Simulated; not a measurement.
Values are calculated unless marked as measured or tabulated.
V, 23 electrons, occupied as [Ne] 3s2 3p5 3d3 4s2 4p1 (not the ground configuration).

Level of theory: non-relativistic Kohn-Sham, r2SCAN, spin-unpolarised, spherical densities, point nucleus; meta-GGA in the generalised Kohn-Sham scheme (a radial shooting solver on a logarithmic mesh with Libxc functionals).

Energy parts (Ry):
part                       energy
total                 -1883.99903
kinetic                1882.34128
electron-nucleus      -4453.56871
Hartree                 776.22206
exchange-correlation    -88.99366

Orbitals (lengths in bohr, moments of r in powers of bohr; <r^-3> diverges for s and p1/2; r(max) is where P^2 peaks; r(90%) holds 90 % of the orbital's charge):
1s: occ. 2; eigenvalue (Ry) -393.8485; r(max) 0.04411; r(90%) 0.119; <r^2> 0.006035
2s: occ. 2; eigenvalue (Ry) -45.07813; r(max) 0.2576; r(90%) 0.481; <r^2> 0.1136
2p: occ. 6; eigenvalue (Ry) -38.05721; <r^-3> 302.8; r(max) 0.2091; r(90%) 0.450; <r^2> 0.09286
3s: occ. 2; eigenvalue (Ry) -5.84955; r(max) 0.8207; r(90%) 1.41; <r^2> 1.024
3p: occ. 5; eigenvalue (Ry) -3.88903; <r^-3> 36.63; r(max) 0.8403; r(90%) 1.53; <r^2> 1.168
3d: occ. 3; eigenvalue (Ry) -0.85508; <r^-3> 3.089; r(max) 0.8559; r(90%) 2.10; <r^2> 1.978
4s: occ. 2; eigenvalue (Ry) -0.49885; r(max) 2.591; r(90%) 4.62; <r^2> 10.93
4p: occ. 1; eigenvalue (Ry) -0.19227; <r^-3> 2.138; r(max) 3.159; r(90%) 5.96; <r^2> 17.70

The highest occupied level is 4p at -2.616 eV. The density falls to 0.001 e/bohr^3 at r = 4.97 bohr. Summed over all electrons, <r^2> = 54.16 bohr^2, which gives a Langevin (diamagnetic) susceptibility term of -42.9 x 10^-6 cm^3/mol. Virial ratio -V/T = 2.00088.

Run time: the run behind this took 0.1 s (wall time) on one thread (processor not recorded).
